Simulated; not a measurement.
Reactions of CH$_{6}$F$_{2}$N$_{2}$Si (`N[Si](N)(F)CF`).

Calculated with an electronic-structure code (gas phase, PBE0-D4/def2-TZVP geometries, no zero-point term in ΔE). CBS: MP2 limit from def2 TZ/QZ plus the TZ coupled-cluster correction, frozen cores. This one scheme is used for every species, atoms too. No spin–orbit coupling; open shells (•) take unrestricted orbitals. Spin–orbit coupling would lower the free atoms: a little for C, F, Si. One conformer a species, not always the lowest.

(1) Order these by ΔE at CCSD(T)/CBS, lowest first. (Best estimate.)
A. `N[Si](N)(F)CF` → `[CH]F` + `N[SiH](N)F`
B. `N[Si](N)(F)CF` → `[CH2]` (triplet) + `N[Si](N)(F)F`
C. `N[Si](N)(F)CF` + `NCF` → `N[Si](N)(N)F` + `FCCF`
D. `N[Si](N)(F)CF` + H₂ → `N[SiH](F)CF` + NH₃
E. `N[Si](N)(F)CF` + NH₃ → `N[Si](N)(N)F` + `CF`
F. `N[Si](N)(F)CF` → `FCF` + `N[Si]N`
G. `N[Si](N)(F)CF` + CH₄ → `CC[Si](N)(N)F` + H–F
H. `N[Si](N)(F)CF` → C• + 2 F• + 6 H• + 2 N• + Si•

Largest T1 diagnostic: 0.018, for `[CH]F`.

Answers

(1) C (-21.3 kcal/mol), E (-18.7 kcal/mol), G (-14.3 kcal/mol), D (+13.3 kcal/mol), B (+48.4 kcal/mol), F (+78.1 kcal/mol), A (+92.2 kcal/mol), H (+1091.1 kcal/mol).

Wall times of runs on species here: PBE0-D4/def2-TZVP vibrational analysis (16 runs), 0.15 s to 6.4 min each. They ran on 2 to 4 threads of various AMD EPYC and Arm Neoverse processors (where recorded). Some shared hosts; development build.
